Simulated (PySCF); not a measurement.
## Radiative rates from a computed spectrum

Species: C₅H₆F₃P.
SMILES with atom numbers: `[CH3:1][C:2]([CH3:3])=[C:4]=[P:5][C:6]([F:7])([F:8])[F:9]` (hydrogens: H10, H11, H12 on C1; H13, H14, H15 on C3)

Structure used (GFN2-xTB), in Å, numbered top down from 1:
```
atom  x, y, z in Å
C1    -1.1420    1.6574    0.0902
C2    -0.8409    0.1898    0.1719
C3    -1.8063   -0.7270   -0.5199
C4     0.2198   -0.2604    0.7790
P5     1.4743   -0.8305    1.6607
C6     2.7328   -0.8135    0.2085
F7     2.8871    0.4107   -0.3217
F8     3.9471   -1.2187    0.6063
F9     2.3631   -1.6243   -0.7965
H10   -2.1092    1.8584    0.5491
H11   -1.1919    1.9645   -0.9535
H12   -0.3791    2.2428    0.5959
H13   -2.8074   -0.5754   -0.1185
H14   -1.8293   -0.4983   -1.5846
H15   -1.5225   -1.7675   -0.3888
```

Computed, not measured: PySCF 2.14.0, density-fitted response routines, TDDFT CAM-B3LYP/def2-SVPD, vertical, gas phase, core orbitals frozen in the response.

Computed singlets with f of 0.002 or more:

| state | E (eV) | f |
| --- | --- | --- |
| S1 | 4.22 | 0.0023 |
| S3 | 5.47 | 0.115 |
| S4 | 6.30 | 0.0048 |
| S5 | 6.52 | 1.058 |
| S6 | 7.08 | 0.021 |
| S7 | 7.11 | 0.030 |
| S8 | 7.57 | 0.043 |

**Question.** Give A, τ, |μ| and ∫σ dE for each state.

**Answer.** A / s⁻¹ = 0.6670 f (ν̃ / cm⁻¹)² and τ = 1/A in vacuum; |μ| follows from f = (2/3) ΔE |μ|² (atomic units, 1 au = 2.5417 D); ∫σ dE = 109.76 f Mb·eV.

```json
{"state": "S1", "A (s⁻¹)": "1.8×10⁶", "τ": "570 ns", "|μ| (D)": "0.38", "∫σ dE (Mb·eV)": "0.25"}
{"state": "S3", "A (s⁻¹)": "1.5×10⁸", "τ": "6.7 ns", "|μ| (D)": "2.35", "∫σ dE (Mb·eV)": "13"}
{"state": "S4", "A (s⁻¹)": "8.3×10⁶", "τ": "120 ns", "|μ| (D)": "0.45", "∫σ dE (Mb·eV)": "0.53"}
{"state": "S5", "A (s⁻¹)": "2.0×10⁹", "τ": "510 ps", "|μ| (D)": "6.54", "∫σ dE (Mb·eV)": "120"}
{"state": "S6", "A (s⁻¹)": "4.5×10⁷", "τ": "22 ns", "|μ| (D)": "0.88", "∫σ dE (Mb·eV)": "2.3"}
{"state": "S7", "A (s⁻¹)": "6.5×10⁷", "τ": "15 ns", "|μ| (D)": "1.05", "∫σ dE (Mb·eV)": "3.3"}
{"state": "S8", "A (s⁻¹)": "1.1×10⁸", "τ": "9.5 ns", "|μ| (D)": "1.22", "∫σ dE (Mb·eV)": "4.7"}
```

The rates are for emission to S0 at the absorption energy, with no other channel.

**Question.** Suppose S1 emitted 0.3 eV lower with the same transition dipole. How would A change?

**Answer.** At fixed |μ|, A goes as the cube of the energy: (3.92/4.22)³ = 0.80, which makes τ about 710 ns.

**Question.** How much energy does a mole of photons resonant with S5 carry?

**Answer.** 6.521 eV × 96.485 = 629 kJ/mol (150 kcal/mol).

**Question.** Which computed singlets stay under f = 0.002?

**Answer.** S2 (5.26 eV, f 0.0001).

The TDDFT CAM-B3LYP/def2-SVPD run behind this (15 atoms in its input) took 54 s of wall time on one thread of Arm Neoverse V2, with a peak memory of 1.1 GiB. The host was shared with other jobs.
